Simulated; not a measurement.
The numbers below are computed, except where a source is named.
Ru, 44 electrons, occupied as [Kr] 4d7 5d1 (not the ground configuration). Level of theory: non-relativistic Kohn-Sham, OLYP, spin-polarised, spherical densities, point nucleus; open shells are filled with parallel spins first (spin-orbit coupling, left out, can overturn this in heavy ions); relativity is left out, which matters for an element this heavy (a radial shooting solver on a logarithmic mesh with Libxc functionals).

Local quantities along the radius. ELF = 1/(1 + alpha^2) is the electron localisation function; alpha = (tau - tau_W)/tau_unif compares the Pauli kinetic energy density with that of the uniform gas (summed over spins).

```
   r/bohr * ELF (the largest magnitude, 0.999, reaches the edge; | marks zero)
 0.003594 |                                                      *
  0.00499 |                                                      *
 0.006927 |                                                      *
 0.009539 |                                                      *
  0.01324 |                                                      *
  0.01838 |                                                     *
  0.02552 |                                                 *
  0.03542 |                                 *
  0.04878 |                 *
  0.06772 |                       *
  0.09401 |                                       *
   0.1305 |                                      *
   0.1812 |                  *
   0.2515 |                        *
   0.3463 |                                         *
   0.4808 |                                  *
   0.6674 |         *
   0.9265 |                                  *
    1.286 |                                        *
    1.785 |                        *
    2.459 |        *
    3.413 | *
    4.738 *
    6.577 |*
     9.13 |    *
    12.67 |  *
    17.45 |*
    24.23 *
```

On this mesh the ELF has minima near r = 0.049, 0.21, 0.67, 4.7 bohr, which separate the shells, and maxima near 0.11 (0.76), 0.41 (0.77), 1.1 (0.76).

Run time: the calculation behind this took 0.47 s (wall time) on one thread of Arm Neoverse N1. The host was shared with other jobs.
